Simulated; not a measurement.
Numerical settings for neutral roentgenium, [Rn] 5f14 6d10 7s1. All-electron calculation, scalar-relativistic Kohn-Sham, r2SCAN, spin-polarised, spherical densities, finite nucleus; open shells are filled with parallel spins first (spin-orbit coupling, left out, can overturn this in heavy ions); meta-GGA in the generalised Kohn-Sham scheme; Fermi nuclear charge, rms radius 6.05 fm (estimated from 0.836 A^(1/3) + 0.57 fm). Program: a radial shooting solver on a logarithmic mesh with Libxc functionals. The defaults (mesh step 0.008 in ln r, mesh end at 40 bohr or more with all orbitals vanishing there, Anderson mixing 0.5 over 9 steps, residual threshold near 1e-9 with the energy settled to 1e-9 hartree or 1e-11 of itself, here a cap of 78 iterations) give E = -45787.076 hartree and 6d at -6.250 eV in 11 iterations. Run on one thread of a shared host, so times are rough (Arm Neoverse N1): 0.42 s of CPU time, 0.42 s wall, 11 iterations on 2440 mesh points. Changes against that run (0 stands for a change within the tolerance of the run):

setting                    iterations  converged  E (mhartree)  e(6d) (meV)  CPU (s)
mesh step in ln r 0.02             11        yes       -0.0687            0     0.19
mesh step in ln r 0.08              2         no      diverged            -     0.03
mesh step in ln r 0.012            11        yes      -0.00285            0     0.29
mesh end (bohr) 20                 11        yes             0            0      0.4
mesh end (bohr) 5                  11        yes         +70.4    +1.53e+03     0.38
residual threshold 1e-13           32        yes             0      -0.0424     0.72
residual threshold 0.1             11        yes             0            0     0.42
mixing 0.05                        24        yes             0      -0.0399     0.84
linear mixing, mixing 0.8           7         no      diverged            -     0.38
linear mixing, mixing 0.5          22        yes      +0.00376      -0.0323     0.69
mixing history 20                  11        yes             0            0     0.41
iteration cap 3                     3         no         -67.6         -521     0.14

Settings that end as converged yet miss the energy by more than 1 mhartree: mesh end (bohr) 5 (+0.0704 hartree). A mesh that ends early acts as a hard wall.
